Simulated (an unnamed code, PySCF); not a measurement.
Gas-phase reaction (SMILES): C[Si](Cl)(Cl)Cl [trichloro(methyl)silane] + [H][H] (H2) → Cl[SiH](Cl)Cl + C (CH4); hydrogen cleaves one Si-C bond, a model of a ligand-exchange step.

Structures are relaxed separately at B3LYP-D3(BJ)/def2-TZVP in the unnamed code. Valence correlation only, unless marked. Spin-orbit coupling is left out. Non-relativistic. CBS(X,Y): correlation extrapolated as X^-3; Hartree-Fock from the larger set. [CCSD(T)-MP2]/basis is that difference in the basis named. Thermal terms are rigid-rotor harmonic-oscillator values from B3LYP-D3(BJ) frequencies (unnamed code or PySCF) at 298.15 K and 1 atm. 1 Eh = 627.5095 kcal/mol.

```
species          E, RI-MP2/CBS(aug-cc-pV(T+d)Z,aug-cc-pV(Q+d)Z)+[CCSD(T)-MP2]/aug-cc-pV(T+d)Z (unnamed code) (Eh)  E, wB97X-V/def2-TZVPD (unnamed code) (Eh)  H - E (Eh)  G - E (Eh)
---------------  ------------------------------------------------------------------------------------------  -----------------------------------  ----------  ----------
C[Si](Cl)(Cl)Cl                                                                                 -1708.44181                          -1709.99373     0.05054     0.01081
[H][H] (H2)                                                                                        -1.17524                             -1.17238     0.01336    -0.00144
Cl[SiH](Cl)Cl                                                                                   -1669.15862                          -1670.65423     0.02027    -0.01548
C (CH4)                                                                                           -40.46129                            -40.51531     0.04840     0.02728
```

**Question.** Work out ΔE and ΔH, ΔG, ΔS and the equilibrium constant at 298.15 K at the first level, then ΔH at the second.

**Answer.** 
1. ΔE = [(-1669.15862) + (-40.46129)] - [(-1708.44181) + (-1.17524)] = -0.00286 Eh = -1.8 kcal/mol at RI-MP2/CBS(aug-cc-pV(T+d)Z,aug-cc-pV(Q+d)Z)+[CCSD(T)-MP2]/aug-cc-pV(T+d)Z.
2. The terms H - E add up to 0.00477 Eh, so ΔH = (-0.00286 + (0.00477))×627.5095 = 1.2 kcal/mol.
3. The terms G - E add up to 0.00243 Eh, so ΔG = -0.3 kcal/mol, and ΔS = (0.00477 - (0.00243))×627509.5/298.15 = 4.9 cal/(mol K).
4. log10 K = -ΔG/(RT ln 10) = 0.2, with RT ln 10 = 1.3642 kcal/mol.
5. At wB97X-V/def2-TZVPD the same steps give ΔE = -2.2 and ΔH = 0.8 kcal/mol, a shift of -0.4 from the first level.
6. With ΔG under 1 kcal/mol in size, these levels don't settle on which side the equilibrium lies.
7. These values are not checked against measurement here, since the tables used lack a sound gas-phase enthalpy of formation for at least one species.
